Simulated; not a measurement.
Geometry (Å), basis def2-TZVP:
```xyz
2

Cu     0.00000     0.00000    -0.05332
H      0.00000     0.00000     1.54628
```

Output of a run of the program:

```
WARN dft: RAYON_NUM_THREADS=1 ignored (pool sized by the plan → 1); use --threads N
Functional definition: HF
integrals: 0.01 GiB planned
539 factors; integrals over basis functions are off by at most 3.9e-4 eV
mean field: 0.11 GiB planned
mean field evaluation 1: about -44607.6214 eV, gradient 3.6e1 eV
mean field evaluation 2: about -44607.6225 eV, gradient 3.6e1 eV
mean field evaluation 4: about -44610.1884 eV, gradient 4.0e0 eV
mean field evaluation 8: about -44610.0897 eV, gradient 2.9e0 eV
mean field evaluation 16: about -44611.8440 eV, gradient 1.1e-4 eV
mean field evaluation 32: about -44611.5932 eV, gradient 9.1e0 eV
mean field evaluation 64: about -44610.3039 eV, gradient 2.7e1 eV
mean field evaluation 96: about -44606.4728 eV, gradient 1.2e1 eV
mean field evaluation 128: about -44605.0436 eV, gradient 6.2e1 eV
mean field -44611.84401407 eV, -1639.4550285230 hartree, gradient 9.0e-6 eV, S^2 2.005251; 4 other end points of the search recorded, 0 dependent functions left out
the calculation of the forces begins
reference -44611.84401407 eV, -1639.4550285230 hartree; 16, 14 occupied and 35, 37 virtual orbitals, 539 factors
relax step   1: F+E_penalty+E_count = -44611.84401407 eV  Δ(F+E_penalty+E_count) = +0.000e0 eV  max|allowed force component| = 2.622e-1 eV/Å  Δτ_max = 0.0000 Å  (257 SCF iters, accepted)
these checks for a lower state are left out or cut short: starts, cluster_reference, orbital_swaps, neighbouring_geometries, increment
integrals: 0.01 GiB planned
539 factors; integrals over basis functions are off by at most 4.1e-4 eV
mean field: 0.11 GiB planned
mean field -44611.84688307 eV, -1639.4551339570 hartree, gradient 1.4e-5 eV, S^2 2.005630; 0 other end points of the search recorded, 0 dependent functions left out
the calculation of the forces begins
reference -44611.84688307 eV, -1639.4551339570 hartree; 16, 14 occupied and 35, 37 virtual orbitals, 539 factors
relax step   2: F+E_penalty+E_count = -44611.84688307 eV  Δ(F+E_penalty+E_count) = -2.869e-3 eV  max|allowed force component| = 6.587e-2 eV/Å  Δτ_max = 0.0088 Å  (36 SCF iters, accepted)
these checks for a lower state are left out or cut short: starts, cluster_reference, orbital_swaps, neighbouring_geometries, increment
integrals: 0.01 GiB planned
539 factors; integrals over basis functions are off by at most 4.3e-4 eV
mean field: 0.11 GiB planned
mean field -44611.84708655 eV, -1639.4551414349 hartree, gradient 1.1e-5 eV, S^2 2.005775; 0 other end points of the search recorded, 0 dependent functions left out
the calculation of the forces begins
reference -44611.84708655 eV, -1639.4551414349 hartree; 16, 14 occupied and 35, 37 virtual orbitals, 539 factors
relax step   3: F+E_penalty+E_count = -44611.84708655 eV  Δ(F+E_penalty+E_count) = -2.035e-4 eV  max|allowed force component| = 4.709e-4 eV/Å  Δτ_max = 0.0031 Å  (37 SCF iters, accepted)
integrals: 0.01 GiB planned
539 factors; integrals over basis functions are off by at most 4.3e-4 eV
mean field: 0.11 GiB planned
mean field evaluation 160: about -44607.5536 eV, gradient 3.7e1 eV
mean field evaluation 192: about -44611.7371 eV, gradient 2.8e-1 eV
mean field evaluation 224: about -44603.0713 eV, gradient 5.1e1 eV
mean field evaluation 256: about -44610.5206 eV, gradient 9.3e0 eV
mean field evaluation 288: about -44611.7095 eV, gradient 3.4e0 eV
mean field -44611.84708655 eV, -1639.4551414349 hartree, gradient 1.1e-5 eV, S^2 2.005775; 5 other end points of the search recorded, 0 dependent functions left out
the calculation of the forces begins
reference -44611.84708655 eV, -1639.4551414349 hartree; 16, 14 occupied and 35, 37 virtual orbitals, 539 factors
Total energy: -44611.84708655 eV, -1639.4551414349 hartree
Atom 0 at     0.000000    -0.000000    -0.065209 Å, force    -0.000000    -0.000000    -0.000471 eV/Å
Atom 1 at    -0.000000     0.000000     1.558171 Å, force    -0.000000     0.000000     0.000471 eV/Å
Dipole moment:    -0.000000    -0.000000    -0.234665 e Å
```

Problem. Write an input that produces this run.

Solution. The 16 and 14 occupied orbitals and S² near 2 mark an unrestricted triplet. This is an excited state of CuH, whose ground state is a closed-shell singlet, so the spin has to be set. One answer among several that fit: 
Input:
```yaml
crystal:
  periodic: [false, false, false]
  atoms:
    - {symbol: Cu, position_ang: [-0.00000000, -0.00000000, -0.05332008]}
    - {symbol: H, position_ang: [0.00000000, 0.00000000, 1.54628228]}
basis:
  gaussian:
    orbitals: def2-TZVP
hamiltonian:
  xc: {name: HF}
magnetization: {spin_polarized: true, initial_magnetization: 2}
relax: {f_tol: 0.003, max_steps: 100}
```
